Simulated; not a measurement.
Task: Method: scalar-relativistic Kohn-Sham, PBE, spin-polarised, spherical densities, finite nucleus; open shells are filled with parallel spins first (spin-orbit coupling, left out, can overturn this in heavy ions); Fermi nuclear charge, rms radius of each element as measured or else 0.836 A^(1/3) + 0.57 fm; computed with a radial shooting solver on a logarithmic mesh with Libxc functionals. Response by self-consistent Sternheimer equations with the Hartree and adiabatic LDA kernel, the relativistic mass of each level held fixed and spin-orbit coupling left out. For heavy and open-shell atoms this level of theory can miss by tens of per cent. Estimate the static dipole polarisabilities of Es ([Rn] 5f11 7s2) and H (1s1) and the C6 coefficients of the three pairs.

Result: alpha = 122.1 and 5.620 bohr^3; C6 = 1750 (Es-Es), 115.7 (Es-H), 8.668 (H-H) hartree bohr^6.

Time and hardware: of two timed runs behind this, the shorter took 0.11 s of wall time and the longer 2.7 s, on one thread (processor not recorded).
